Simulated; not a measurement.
Reactions of CH4CdO, SMILES `[CH3][Cd][OH]`.

Program: an electronic-structure code. Geometries: PBE0-D4/def2-TZVP. ΔE: electronic, gas phase. CCSD(T)/CBS adds triple-zeta CCSD(T) − MP2 to the extrapolated MP2 energy (def2 sets, frozen cores). This one scheme is used for every species. Elements past krypton have def2 core potentials. For Br, Cd outer-core shells are correlated without core-valence functions, which leaves a few kJ/mol of doubt a bond. Scalar relativity is left out up to krypton. Each species was taken in one conformer, which may not be the lowest.

(1) Order these by ΔE at CCSD(T)/CBS, lowest first. (Estimate.)
A. `[CH3][Cd][OH]` + silanol → `[OH][Cd][O][SiH3]` + CH₄
B. `[CH3][Cd][OH]` + HCl → `[OH][Cd][Cl]` + CH₄
C. `[CH3][Cd][OH]` + `[NH2][Cd][O][SiH3]` → `[OH][Cd][O][SiH3]` + `[CH3][Cd][NH2]`
D. `[CH3][Cd][OH]` + CH₃OH → `C[O][Cd][OH]` + CH₄
E. `[CH3][Cd][OH]` + CH₃SH → `C[S][Cd][OH]` + CH₄
F. `[CH3][Cd][OH]` + HBr → `[OH][Cd][Br]` + CH₄
G. `[CH3][Cd][OH]` + NH₃ → `[CH3][Cd][NH2]` + H₂O

Largest T1 diagnostic: 0.017, for `C[O][Cd][OH]`.

Answers

(1) F (-159.3 kJ/mol), B (-134.3 kJ/mol), E (-95.5 kJ/mol), A (-40.3 kJ/mol), D (-8.6 kJ/mol), C (+14.2 kJ/mol), G (+23.4 kJ/mol).

Wall-clock times of runs on species here (2 to 9 atoms): PBE0-D4/def2-TZVP relaxation (16 runs), 0.65 to 83 s each; PBE0-D4/def2-TZVP vibrational analysis (16 runs), 0.8 s to 1.7 min each. They ran on 2 to 4 threads of various AMD EPYC, Arm Neoverse and Intel Xeon processors (where recorded). Some hosts were shared, and the program was a development build.
